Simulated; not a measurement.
Gas-phase electronic energies from the program, PBE0-D4/def2-TZVP geometries. CBS: MP2 limit from def2 TZ/QZ plus the TZ coupled-cluster correction, frozen cores. DFT in def2-TZVPP. B3LYP here is the variant with VWN-RPA as its local correlation; programs differ in this. HSE06 is defined as in plane-wave codes. def2 core potentials past Kr. For Te outer-core shells are correlated without core-valence functions, which leaves a few kJ/mol of doubt a bond. Each species was taken in one conformer, which may not be the lowest.

Consider the substitution at a C–C bond: `CNCCN` + H₂Te → `CNC[TeH]` + CH₃NH₂.

```tsv
level	ΔE (kJ/mol)	difference from CCSD(T)/CBS
PBE-D4	10.6	1.2
revPBE-D4	9.9	0.5
BLYP-D4	6.2	-3.2
r2SCAN-D4	15.1	5.7
B97M-V	19.7	10.3
PBE0-D4	14.9	5.5
B3LYP-D4	10.6	1.2
r2SCANh-D4	16.2	6.8
r2SCAN0-D4	17.8	8.4
HSE06-D4	14.4	5.0
BHLYP-D4	14.7	5.3
CAM-B3LYP-D4	18.6	9.2
ωB97X-V	18.9	9.5
ωB97M-V	18.1	8.7
B2PLYP	11.2	1.8
PBE	10.4	1.0
revPBE	5.6	-3.8
BLYP	5.9	-3.5
r2SCAN	14.6	5.2
PBE0	14.9	5.5
r2SCANh	15.8	6.4
r2SCAN0	17.5	8.1
HSE06	14.5	5.1
BHLYP	17.2	7.8
LC-ωPBE	20.3	10.9
HF/def2-SVP	33.7	24.3
MP2/def2-SVP	32.5	23.1
CCSD/def2-SVP	37.2	27.8
CCSD(T)/def2-SVP	36.7	27.3
HF/def2-TZVPP	20.5	11.1
MP2/def2-TZVPP	9.5	0.1
SCS-MP2/def2-TZVPP	10.5	1.1
CCSD/def2-TZVPP	17.8	8.4
CCSD(T)/def2-TZVPP	15.9	6.5
HF/def2-QZVPP	19.6	10.2
MP2/def2-QZVPP	5.5	-3.9
SCS-MP2/def2-QZVPP	6.9	-2.5
HF/CBS(def2)	19.4	10.0
MP2/CBS(def2)	3.0	-6.4
CCSD/CBS(def2)	11.4	2.0
CCSD(T)/CBS	9.4	0
```

(1) What do rigid-rotor, harmonic-oscillator terms from PBE0-D4/def2-TZVP frequencies (298.15 K, 1 bar) make of the CCSD(T)/CBS value? (An estimate is asked.)

Largest T1 diagnostic among the species: 0.010.

## Answers

(1) The program gave: ΔZPE = +5.7 kJ/mol, ΔH = +15.9 kJ/mol, ΔS = 27 J/(mol·K), ΔG = +7.9 kJ/mol.

In def2-TZVPP, CCSD(T) changes the Hartree–Fock value by −4.6 kJ/mol (the triples alone add −1.9 kJ/mol) and MP2 changes it by −11.0 kJ/mol. From BLYP to BHLYP (50 % exact exchange), in def2-TZVPP and without D4, ΔE moves by +11.3 kJ/mol. At CCSD(T), def2-SVP lies +27.3 kJ/mol from the extrapolated value and def2-TZVPP +6.5 kJ/mol.

CCSD(T)/CBS has its own doubt, a few kJ/mol and more with outer-core shells, so smaller differences from it don't rank the levels.

Wall-clock times of runs on species here (3 to 15 atoms): HSE06-D4/def2-TZVPP single point, 0.35 s on 2 threads; BHLYP-D4/def2-TZVPP single point (4 runs), 0.3 to 4 s each on 2 to 4 threads; r2SCAN0-D4/def2-TZVPP single point (4 runs), 0.5 to 4.6 s each on 2 to 4 threads; r2SCAN-D4/def2-TZVPP single point (4 runs), 0.6 to 4.9 s each on 2 to 4 threads; wB97M-V/def2-TZVPP single point (4 runs), 0.95 to 13 s each on 2 to 4 threads; CCSD(T)/def2-TZVPP single point (4 runs), 0.75 s to 15 min each on 2 to 4 threads. The processor was Arm Neoverse V2 (where recorded). Some hosts were shared with other jobs. The program was a development build.
